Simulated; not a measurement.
All-electron atom: Np I in [Rn] 5f4 6d2 7s1 (not the ground configuration). Method: scalar-relativistic Kohn-Sham, r2SCAN, spin-polarised, spherical densities, finite nucleus; open shells are filled with parallel spins first (spin-orbit coupling, left out, can overturn this in heavy ions); meta-GGA in the generalised Kohn-Sham scheme; Fermi nuclear charge, rms radius 5.7436 fm; computed with a radial shooting solver on a logarithmic mesh with Libxc functionals.

Normalised radial functions P(r) = r R(r), r in bohr:

| r | 6s up | 7s up |
|---|---|---|
| 0.002839 | 0.1184 | 0.0385 |
| 0.003359 | 0.1251 | 0.0407 |
| 0.003973 | 0.1301 | 0.0423 |
| 0.0047 | 0.1327 | 0.0431 |
| 0.00556 | 0.1320 | 0.0429 |
| 0.006524 | 0.1271 | 0.0413 |
| 0.007718 | 0.1165 | 0.0379 |
| 0.00913 | 0.0992 | 0.0322 |
| 0.0108 | 0.0742 | 0.0241 |
| 0.01278 | 0.0408 | 0.0133 |
| 0.01511 | -0.0004 | -0.0001 |
| 0.01774 | -0.0455 | -0.0148 |
| 0.02098 | -0.0958 | -0.0312 |
| 0.02482 | -0.1436 | -0.0467 |
| 0.02936 | -0.1810 | -0.0588 |
| 0.03473 | -0.1984 | -0.0645 |
| 0.04075 | -0.1875 | -0.0609 |
| 0.04821 | -0.1402 | -0.0455 |
| 0.05703 | -0.0555 | -0.0179 |
| 0.06746 | 0.0567 | 0.0186 |
| 0.0798 | 0.1732 | 0.0564 |
| 0.0944 | 0.2588 | 0.0841 |
| 0.1108 | 0.2763 | 0.0897 |
| 0.131 | 0.2022 | 0.0653 |
| 0.155 | 0.0372 | 0.0114 |
| 0.1834 | -0.1723 | -0.0567 |
| 0.2169 | -0.3427 | -0.1116 |
| 0.2566 | -0.3835 | -0.1237 |
| 0.3011 | -0.2561 | -0.0806 |
| 0.3562 | 0.0241 | 0.0118 |
| 0.4214 | 0.3429 | 0.1149 |
| 0.4985 | 0.5475 | 0.1769 |
| 0.5897 | 0.5175 | 0.1582 |
| 0.692 | 0.2516 | 0.0613 |
| 0.8186 | -0.1884 | -0.0876 |
| 0.9683 | -0.6325 | -0.2217 |
| 1.145 | -0.9299 | -0.2796 |
| 1.355 | -1.0078 | -0.2299 |
| 1.603 | -0.8896 | -0.0823 |
| 1.881 | -0.6727 | 0.1110 |
| 2.225 | -0.4280 | 0.3165 |
| 2.632 | -0.2314 | 0.4778 |
| 3.114 | -0.1056 | 0.5656 |
| 3.683 | -0.0403 | 0.5720 |
| 4.357 | -0.0127 | 0.5072 |
| 5.113 | -0.0034 | 0.4019 |
| 6.048 | -0.0007 | 0.2762 |
| 7.155 | -0.0001 | 0.1642 |
| 8.464 | 0.0000 | 0.0835 |
| 10.01 | 0.0000 | 0.0358 |
| 11.84 | 0.0000 | 0.0127 |
| 13.9 | 0.0000 | 0.0039 |
| 16.44 | 0.0000 | 0.0009 |
| 19.45 | 0.0000 | 0.0002 |

6s up: eigenvalue -50.807 eV, 5 radial nodes at r = 0.0151, 0.0622, 0.160, 0.352, 0.765 bohr, <r> = 1.44 bohr, 90 % of the charge inside 2.05 bohr. 7s up: eigenvalue -4.620 eV, 6 radial nodes at r = 0.0151, 0.0621, 0.160, 0.350, 0.744, 1.72 bohr, <r> = 3.97 bohr, 90 % of the charge inside 5.80 bohr.

The calculation behind this took 0.29 s of wall time on one thread (processor not recorded).
